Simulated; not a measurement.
Values are calculated unless marked as measured or tabulated.
All-electron atom: Sg4+ in [Rn] 5f14 6d1 7p1 (not the ground configuration). Code: a radial shooting solver on a logarithmic mesh with Libxc functionals. Model: scalar-relativistic Kohn-Sham, r2SCAN, spin-polarised, spherical densities, finite nucleus; open shells are filled with parallel spins first (spin-orbit coupling, left out, can overturn this in heavy ions); meta-GGA in the generalised Kohn-Sham scheme; Fermi nuclear charge, rms radius 5.97 fm (estimated from 0.836 A^(1/3) + 0.57 fm).

Unscreened Slater integrals over Kohn-Sham orbitals (cm^-1). They are taken over the spin-up orbitals.

F0(7p,7p): 65256
F2(7p,7p): 36678
F0(7p,6d): 76127
F2(7p,6d): 31018
G1(7p,6d): 15168
G3(7p,6d): 12629
F0(7p,5f): 83720
F2(7p,5f): 15454
G2(7p,5f): 3988.8
G4(7p,5f): 3638.5
F0(7p,6p): 80097
F2(7p,6p): 23444
G0(7p,6p): 4182.3
G2(7p,6p): 5991.3
F0(6d,6d): 106960
F2(6d,6d): 57892
F4(6d,6d): 39067
F0(6d,5f): 131830
F2(6d,5f): 41493
F4(6d,5f): 21295
G1(6d,5f): 17033
G3(6d,5f): 14507
G5(6d,5f): 11463
F0(6d,6p): 121550
F2(6d,6p): 60476
G1(6d,6p): 67863
G3(6d,6p): 42948
F0(5f,5f): 232340
F2(5f,5f): 117200
F4(5f,5f): 77453
F6(5f,5f): 57260
F0(5f,6p): 171330
F2(5f,6p): 71402
G2(5f,6p): 38949
G4(5f,6p): 30102
F0(6p,6p): 147780
F2(6p,6p): 81371

Derived for the open shells (J is the average intra-shell exchange parameter used in DFT+U). 6d: Racah B = F2/49 - 5 F4/441 = 738.5 cm^-1, C = 35 F4/441 = 3101 cm^-1, C/B = 4.20, F4/F2 = 0.675, J = (F2 + F4)/14 = 6926 cm^-1. 7p: J = F2/5 = 7336 cm^-1.

Timing: the run behind this needed 0.44 s (wall time) on one thread (processor not recorded).
